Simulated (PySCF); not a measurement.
C5H6O2. Atoms are numbered in the order given.

```xyz
13

C     -0.7596    -2.7089     0.0000
C     -0.0676    -1.7190     0.0000
C      0.8078    -0.5314     0.0000
O      0.5248     0.4029     1.0282
C      0.2618     1.3564     0.0000
C     -1.1459     1.8926     0.0000
O      0.5248     0.4029    -1.0282
H     -1.3829    -3.5868     0.0000
H      1.8687    -0.8505     0.0000
H      1.0149     2.1695     0.0000
H     -1.3080     2.5130    -0.8947
H     -1.3080     2.5130     0.8947
H     -1.8610     1.0575     0.0000
```

Coordinates come from a ωB97X-D3(BJ)/def2-SVP optimisation. The structure was generated by enumeration; whether it is a known compound was not checked.

Method: PySCF with r2SCAN/def2-TZVP.

ESP charges are fitted to the potential on shells at 1.4 to 2.0 van der Waals radii. Atomic charges (e):

```tsv
atom	ESP fit	meta-Löwdin
C1	-0.48	-0.18
C2	0.06	-0.06
C3	0.48	0.32
O4	-0.51	-0.42
C5	0.73	0.33
C6	-0.63	-0.37
O7	-0.51	-0.42
H8	0.34	0.18
H9	0.03	0.12
H10	-0.04	0.09
H11	0.17	0.13
H12	0.17	0.13
H13	0.19	0.13
```

Computed Mayer and Wiberg (Löwdin basis) orders of the bonds:
| bond | Mayer | Wiberg |
|---|---|---|
| C1–C2 | 2.67 | 2.96 |
| C2–C3 | 1.27 | 1.24 |
| C3–O4 | 0.99 | 1.41 |
| O4–C5 | 0.97 | 1.39 |
| C5–C6 | 0.94 | 1.31 |
| C3–O7 | 0.99 | 1.41 |
| C5–O7 | 0.97 | 1.39 |
| C1–H8 | 0.92 | 0.91 |
| C3–H9 | 0.95 | 0.83 |
| C5–H10 | 0.95 | 0.86 |
| C6–H11 | 0.96 | 0.89 |
| C6–H12 | 0.96 | 0.89 |
| C6–H13 | 0.97 | 0.89 |
